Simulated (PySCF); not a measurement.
C4H9NaO, singlet, geometry from GFN2-xTB (such geometries of metal compounds can be far from the true shape); HF/6-31G (PySCF).

A correct input:

Input for PySCF:
```python
from pyscf import gto, scf

mol = gto.Mole()
mol.atom = '''
    Na    1.41416953    1.64452484    0.99121953
    O     0.00638526    0.48438095    0.82645381
    C    -0.34210795   -0.36358128   -0.18034111
    C     0.75261015   -1.42345878   -0.42643827
    C    -1.65128625   -1.09921080    0.19043998
    C    -0.57667651    0.39883633   -1.50187583
    H     0.46412264   -2.11615523   -1.21272031
    H     0.92429880   -1.97817725    0.49249473
    H     1.68367264   -0.92366625   -0.71262686
    H    -1.49879107   -1.65142879    1.11299942
    H    -1.95379042   -1.78388005   -0.59743711
    H    -2.43541732   -0.36628070    0.35593475
    H     0.34667865    0.90926824   -1.79481754
    H    -1.35327420    1.14432514   -1.35006294
    H    -0.87968312   -0.27433875   -2.29951818
'''
mol.basis = '6-31g'
mol.verbose = 4
mol.build()

mf = scf.RHF(mol)
mf.kernel()
mf.analyze()
```

It converges to -393.32145 Eh.

Edit:
```diff
 mf = scf.RHF(mol)
+mf.max_cycles = 200
+mf.conv_tol = 1e-2
 mf.kernel()
```

### Question
What happens when this is run?

### Answer
mf.max_cycles is no attribute (max_cycle is), and conv_tol is loose. The run ends without an error and gives nearly the same energy, 10.6 µEh from the correct input's -393.32145 Eh.

Edit:
```diff
 mol.basis = '6-31g'
+mol.max_memory = 4
 mol.build()
```

### Question
What happens when this is run?

### Answer
max_memory was typed in GB, but PySCF reads MB. The program accepts it and gives the same energy as the correct input, -393.32145 Eh, but with so little memory allowed the run is much slower: roughly 40 s against 4 s.

Edit:
```diff
-    H    -1.35327420    1.14432514   -1.35006294
```

### Question
What does the program do after this edit?

### Answer
The line of atom 14 (H) was lost. The program stops before any SCF cycle: `RuntimeError: Electron number 51 and spin 0 are not consistent`.
